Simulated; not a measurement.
The thorium ion Th65+, 25 electrons, occupied as [Ar] 3d7. Calculated with a radial shooting solver on a logarithmic mesh with Libxc functionals: non-relativistic Kohn-Sham, PBE, spin-polarised, spherical densities, point nucleus; open shells are filled with parallel spins first (spin-orbit coupling, left out, can overturn this in heavy ions); relativity is left out, which matters for an element this heavy.

Normalised radial functions P(r) = r R(r), r in bohr:

```
   r/bohr * 3s down, o 3p down (the largest magnitude, 2.82, reaches the edge; | marks zero, & curves that meet)
 0.001198                             o  *
 0.001329                             o  *
 0.001487                             o   *
 0.001663                             o   *
 0.001845                             o   *
 0.002064                             o    *
  0.00229                             o    *
 0.002562                             o     *
 0.002865                             |o    *
 0.003179                             |o    *
 0.003556                             |o     *
 0.003977                             |o     *
 0.004413                             |o      *
 0.004936                             |o      *
 0.005521                             | o      *
 0.006127                             | o      *
 0.006853                             |  o     *
 0.007665                             |  o      *
 0.008505                             |   o     *
 0.009513                             |   o     *
  0.01064                             |    o   *
  0.01181                             |     o  *
  0.01321                             |      o*
  0.01477                             |      *o
  0.01639                             |    *   o
  0.01833                             |  *       o
  0.02034                             |*          o
  0.02275                            *|            o
  0.02545                         *   |             o
  0.02824                      *      |              o
  0.03158                    *        |               o
  0.03533                 *           |               o
   0.0392               *             |               o
  0.04384             *               |              o
  0.04904             *               |            o
  0.05441              *              |          o
  0.06086                *            |      o
  0.06808                   *         | o
  0.07554                        *  o |
  0.08449                     o       |*
   0.0945               o             |      *
   0.1049           o                 |            *
   0.1173      o                      |                  *
   0.1312   o                         |                       *
   0.1456  o                          |                         *
   0.1628   o                         |                          *
   0.1807     o                       |                         *
   0.2021        o                    |                      *
    0.226            o                |                  *
   0.2508                o            |             *
   0.2805                    o        |         *
   0.3138                       o     |     *
   0.3482                          o  |   *
   0.3894                           o | *
   0.4356                            o|*
   0.4833                             &
   0.5406                             &
```

3s down: eigenvalue -8046.2 eV, 2 radial nodes at r = 0.0216, 0.0837 bohr, <r> = 0.169 bohr, 90 % of the charge inside 0.244 bohr. 3p down: eigenvalue -7813.2 eV, 1 radial node at r = 0.0719 bohr, <r> = 0.160 bohr, 90 % of the charge inside 0.236 bohr.

Run time: the calculation behind this needed 0.09 s of wall time on one thread (processor not recorded).
